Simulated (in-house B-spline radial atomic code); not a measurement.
Orbital energies and mean radii along the 85-electron series, configuration 1s2 2s2 2p6 3s2 3p6 3d10 4s2 4p6 4d10 4f14 5s2 5p6 5d10 5f5/2(3) 6s2 6p1/2(2). The effective charge is n√(-2ε), a non-relativistic measure. Computed with a B-spline radial code for spherical atoms: Dirac-Hartree-Fock, jj configuration that fills j = l - 1/2 first, finite nuclei.

```json
{"ion": "Pu9+", "Z": "94", "energy of 5d5/2 (Eh)": "-8.817", "mean radius of 5d5/2 (bohr)": "0.83834", "energy of 6p1/2 (Eh)": "-5.4243", "mean radius of 6p1/2 (bohr)": "1.411", "effective charge of 5d5/2": "20.996"}
{"ion": "Am10+", "Z": "95", "energy of 5d5/2 (Eh)": "?", "mean radius of 5d5/2 (bohr)": "?", "energy of 6p1/2 (Eh)": "?", "mean radius of 6p1/2 (bohr)": "?", "effective charge of 5d5/2": "?"}
{"ion": "Cm11+", "Z": "96", "energy of 5d5/2 (Eh)": "?", "mean radius of 5d5/2 (bohr)": "?", "energy of 6p1/2 (Eh)": "?", "mean radius of 6p1/2 (bohr)": "?", "effective charge of 5d5/2": "?"}
{"ion": "Bk12+", "Z": "97", "energy of 5d5/2 (Eh)": "-12.141", "mean radius of 5d5/2 (bohr)": "0.77377", "energy of 6p1/2 (Eh)": "-7.8571", "mean radius of 6p1/2 (bohr)": "1.2583", "effective charge of 5d5/2": "24.639"}
{"ion": "Cf13+", "Z": "98", "energy of 5d5/2 (Eh)": "-13.344", "mean radius of 5d5/2 (bohr)": "0.75457", "energy of 6p1/2 (Eh)": "-8.749", "mean radius of 6p1/2 (bohr)": "1.2152", "effective charge of 5d5/2": "25.83"}
```

(1) Fill in the row of Am10+.

(2) Fill in the row of Cm11+.

(3) How does the screening of 5d5/2 change?

Answers

(1) energy of 5d5/2 (Eh): -9.8767; mean radius of 5d5/2 (bohr): 0.81555; energy of 6p1/2 (Eh): -6.1944; mean radius of 6p1/2 (bohr): 1.3556; effective charge of 5d5/2: 22.222.

(2) energy of 5d5/2 (Eh): -10.985; mean radius of 5d5/2 (bohr): 0.79407; energy of 6p1/2 (Eh): -7.0056; mean radius of 6p1/2 (bohr): 1.3049; effective charge of 5d5/2: 23.436.

(3) Z less the effective charge goes from 73.00 at Z = 94 to 72.17 at Z = 98; as the effective charge is taken from the energy by the non-relativistic formula, relativistic binding enters this too.

Time and hardware: 5 timed runs behind this took 1.2 to 1.8 s of wall time each (median 1.6 s), on one thread (processor not recorded).
